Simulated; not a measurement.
A set of 12 reactions (ligand exchange), with CCSD(T)/CBS values in kJ/mol:

```csv
reaction,ΔE
`CC(=O)N[SiH2]Cl` + `O[SiH2]F` → `F[SiH2]O[SiH2]Cl` + `CC(N)=O`,-52.7
`C#C[SiH2][AlH2]` + CH₃NH₂ → `CN[SiH2][AlH2]` + `C#C`,5.3
`[OH][GeH2][SiH2][SiH3]` + `O[Si](O)(F)Cl` → `O[Si](F)(Cl)O[SiH3]` + `[OH][GeH2][SiH3]`,-94.3
`[OH][AlH][CH2]O[SiH2]F` + `BO` → `B[O][AlH][OH]` + `CO[SiH2]F`,-162.8
`C[Si](C)(C)[Al]([F])[F]` + NH₃ → `[NH2][Al]([F])[F]` + `C[SiH](C)C`,-88.5
`[CH3][AlH][NH]C[SiH3]` + `[SH][GeH3]` → `[CH3][AlH][S][GeH3]` + `NC[SiH3]`,-32.2
`NB(O)[SeH]` + H₂Te → `NB(O)[TeH]` + H₂Se,8.4
`[CH3][AlH][CH3]` + `C[SeH]` → `[CH3][AlH][Se]C` + CH₄,-134.0
`C[BH][Ga]([NH2])[OH]` + `N[SiH3]` → `CBN[SiH3]` + `[NH2][GaH][OH]`,-147.6
`C=CBC[SiH3]` + HI → `C=CBI` + `C[SiH3]`,-66.9
`[SiH3]C1C[AsH]1` + `C[O][Zn][OH]` → `C[O][Zn][O][SiH3]` + `C1C[AsH]1`,-98.4
`[F][Sb]([SiH3])[SiH3]` + `CO[SiH](O)F` → `CO[SiH](F)O[SiH3]` + `[F][SbH][SiH3]`,-67.0
```

Gas-phase electronic energies from the program, PBE0-D4/def2-TZVP geometries. CCSD(T)/CBS is the MP2 limit (def2-TZVPP, def2-QZVPP) plus CCSD(T) − MP2 in def2-TZVPP, frozen cores. This one scheme is used for every species. Functionals use def2-TZVPP. B3LYP here is the variant with VWN-RPA as its local correlation; programs differ in this. Elements past krypton have def2 core potentials. For As, Ga, Ge, I, Sb, Se, Te outer-core shells are correlated without core-valence functions, which leaves a few kJ/mol of doubt a bond. Scalar relativity is left out up to krypton. Each species was taken in one conformer, which may not be the lowest.

Problem. Give the mean, mean absolute and largest difference (level minus CCSD(T)/CBS, kJ/mol) for: PBE-D4, r2SCAN-D4, PBE0-D4, B3LYP-D4, B2PLYP, PBE0, B3LYP, HF/def2-TZVPP, MP2/def2-TZVPP, CCSD/def2-TZVPP, MP2/def2-QZVPP, SCS-MP2/def2-QZVPP, HF/CBS(def2), CCSD/CBS(def2). (Best estimate.)

Solution. Computed: 
| level | mean | mean absolute | largest |
| --- | --- | --- | --- |
| PBE-D4 | 10.1 | 10.1 | 26.8 |
| r2SCAN-D4 | 1.3 | 2.5 | 8.5 |
| PBE0-D4 | 5.8 | 6.4 | 18.4 |
| B3LYP-D4 | 0.1 | 3.1 | -7.3 |
| B2PLYP | -2.4 | 5.1 | -7.2 |
| PBE0 | 5.1 | 5.5 | 18.1 |
| B3LYP | -1.0 | 5.3 | 10.0 |
| HF/def2-TZVPP | -14.0 | 15.6 | -34.1 |
| MP2/def2-TZVPP | -2.7 | 3.5 | -8.3 |
| CCSD/def2-TZVPP | -1.8 | 4.5 | -10.0 |
| MP2/def2-QZVPP | -2.9 | 3.5 | -7.7 |
| SCS-MP2/def2-QZVPP | -4.7 | 5.3 | -13.1 |
| HF/CBS(def2) | -15.0 | 17.0 | -36.0 |
| CCSD/CBS(def2) | -1.8 | 2.7 | -4.8 |

The largest T1 diagnostic in the set is 0.017, for `C[O][Zn][OH]` (customary mark 0.02).

CCSD(T)/CBS is a level of theory with its own doubt, and the functionals carry their triple-zeta basis error, so these figures describe this set and don't rank the functionals.

Wall times of runs on species here (2 to 16 atoms): PBE-D4/def2-TZVPP single point (48 runs), 0.3 to 5.5 s each on 2 to 4 threads, plus one NVIDIA H100 GPU for 6 of the runs; r2SCAN-D4/def2-TZVPP single point (48 runs), 0.6 to 11 s each on 2 to 4 threads, plus one NVIDIA H100 GPU for 6 of the runs; MP2/def2-QZVPP single point (36 runs), 2.7 to 40 s each on 2 to 4 threads, plus one NVIDIA H100 GPU for 7 of the runs; PBE0-D4/def2-TZVP vibrational analysis (40 runs), 1.5 s to 6 min each on 2 to 4 threads, plus one NVIDIA H100 GPU for 3 of the runs. They ran on various AMD EPYC, Arm Neoverse and Intel Xeon processors (where recorded). Some hosts and some GPUs were shared, and the program was a development build.
